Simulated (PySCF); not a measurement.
Gas-phase reaction: 2 SnH2F2 + 2 O + 2 F → 2 SnHF3 + H2O2

Method: PySCF energies (xtb for GFN2) plus ideal-gas RRHO corrections (1 bar). S°(298 K) at PBE0/def2-TZVP differs from the NASA 1993 table for H2O2 (-8 J/mol/K); whether the harmonic model or the table's entry is off was not settled. † marks an energy on the PBE0/def2-TZVP geometry and frequencies; other levels use their own. MP2 and CCSD(T) freeze the core. Open shells (unrestricted): O (multiplicity 3, electronic degeneracy 9), F (multiplicity 2, electronic degeneracy 6); the rest are closed-shell singlets. GFN2 has no spin-polarisation term. Spin-orbit splitting is ignored; it lowers the true energy and changes the entropy of O, F. Sn: scalar-relativistic def2 core potential, no spin-orbit coupling. No R ln 2 is added for the mirror-image form of H2O2. SnH2F2, SnHF3: computed as isolated molecules; such fragments, hydroxides, amides, oligomers or adducts are transient or little studied in the gas. MP2 isn't extrapolated to the basis-set limit; its ΔH°(298 K) is -1344.9 kJ in def2-SVP and -1457.1 kJ in def2-TZVPP. CCSD(T) isn't extrapolated to the basis-set limit; its ΔH°(298 K) is -1234.7 kJ in def2-SVP and -1340.0 kJ in def2-TZVPP. The harmonic model lacks anharmonicity and excited electronic states, which grow with temperature; levels with a mode under 35 cm⁻¹ are left out. Internal rotation in H2O2 is treated as a harmonic vibration of one conformer, which makes the entropy rough. Warning, point group unlike the PBE0 one: H2O2 (GFN2-xTB).

```json
[
 {"level": "CCSD(T)/def2-SVP†", "ΔE electronic, kJ": "-1271", "ΔH°(298 K), kJ": "-1235", "ΔS°(298 K), J/K": "-377", "ΔG°(1200 K), kJ": "-769"},
 {"level": "CCSD(T)/def2-TZVPP†", "ΔE electronic, kJ": "-1377", "ΔH°(298 K), kJ": "-1340", "ΔS°(298 K), J/K": "-377", "ΔG°(1200 K), kJ": "-875"},
 {"level": "GFN2-xTB", "ΔE electronic, kJ": "-2031", "ΔH°(298 K), kJ": "-1997", "ΔS°(298 K), J/K": "-354", "ΔG°(1200 K), kJ": "-1561"},
 {"level": "M06-2X/def2-TZVP†", "ΔE electronic, kJ": "-1452", "ΔH°(298 K), kJ": "-1415", "ΔS°(298 K), J/K": "-377", "ΔG°(1200 K), kJ": "-950"},
 {"level": "MP2/def2-TZVPP†", "ΔE electronic, kJ": "-1494", "ΔH°(298 K), kJ": "-1457", "ΔS°(298 K), J/K": "-377", "ΔG°(1200 K), kJ": "-992"},
 {"level": "PBE0/def2-QZVP†", "ΔE electronic, kJ": "-1418", "ΔH°(298 K), kJ": "-1381", "ΔS°(298 K), J/K": "-377", "ΔG°(1200 K), kJ": "-916"},
 {"level": "PBE0/def2-TZVP", "ΔE electronic, kJ": "-1400", "ΔH°(298 K), kJ": "-1364", "ΔS°(298 K), J/K": "-377", "ΔG°(1200 K), kJ": "-899"},
 {"level": "r2SCAN/def2-TZVP†", "ΔE electronic, kJ": "-1437", "ΔH°(298 K), kJ": "-1401", "ΔS°(298 K), J/K": "-377", "ΔG°(1200 K), kJ": "-936"}
]
```
ΔH° is lowest at GFN2-xTB and highest at CCSD(T)/def2-SVP†. No reference value is set beside these.
